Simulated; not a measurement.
(Me2Ga-mu-NCS)2 (C6H12Ga2N2S2), relaxed as a singlet with RKS r2SCAN-D4/def2-SVP, starting from the GFN2-xTB geometry. Force threshold 0.03 eV/Å.

Start:

```xyz
24

Ga    0.213   -1.165    1.003
C    -1.293   -1.177    2.359
C     1.903   -2.182    0.542
N     0.744    0.837    0.810
C     1.403    1.565    1.513
S     2.249    2.503    2.416
Ga   -0.217    1.167   -1.002
C     1.272    1.194   -2.375
C    -1.906    2.171   -0.512
N    -0.731   -0.839   -0.818
C    -1.369   -1.573   -1.534
S    -2.187   -2.520   -2.455
H    -1.965   -2.023    2.189
H    -0.912   -1.252    3.382
H    -1.874   -0.254    2.276
H     1.706   -3.250    0.415
H     2.322   -1.796   -0.392
H     2.655   -2.071    1.329
H     2.000    0.410   -2.146
H     0.885    1.021   -3.383
H     1.793    2.156   -2.376
H    -2.408    1.666    0.320
H    -1.682    3.197   -0.206
H    -2.601    2.216   -1.355
```

**Question.** Estimate the energy that the relaxation releases and the steps that it takes.

**Answer.** 0.21 eV, in 8 steps; 90 s on 4 threads of Arm Neoverse V2 on a shared host. The force fell under the threshold at step 4, but the optimiser went on. No frequencies were taken in this run, so the end may be a saddle point.

**Question.** Does the start keep its bonding?

**Answer.** By distances, no bond broke or formed. The bond that changes most is Ga1–C2, from 2.03 to 1.96 Å (atoms count from 1).

**Question.** Predict the relaxed structure.

**Answer.** 
```csv
atom,x (Å),y (Å),z (Å)
Ga1,0.213,-1.158,0.994
C2,-1.192,-1.258,2.352
C3,1.822,-2.207,0.623
N4,0.736,0.828,0.807
C5,1.392,1.562,1.522
S6,2.241,2.512,2.446
Ga7,-0.213,1.159,-0.994
C8,1.178,1.266,-2.364
C9,-1.821,2.203,-0.605
N10,-0.727,-0.830,-0.812
C11,-1.374,-1.568,-1.533
S12,-2.210,-2.522,-2.463
H13,-1.735,-2.214,2.279
H14,-0.764,-1.186,3.366
H15,-1.915,-0.438,2.222
H16,1.569,-3.265,0.448
H17,2.338,-1.821,-0.269
H18,2.521,-2.162,1.474
H19,1.928,0.474,-2.216
H20,0.745,1.150,-3.370
H21,1.691,2.241,-2.325
H22,-2.349,1.789,0.268
H23,-1.561,3.251,-0.387
H24,-2.511,2.195,-1.464
```
Bond lengths (bridged metal pairs left out): 4 × C–Ga 1.96 Å; 4 × Ga–N 2.06 Å; 2 × C–N 1.22 Å; 2 × C–S 1.57 Å; 12 × C–H 1.10 Å.
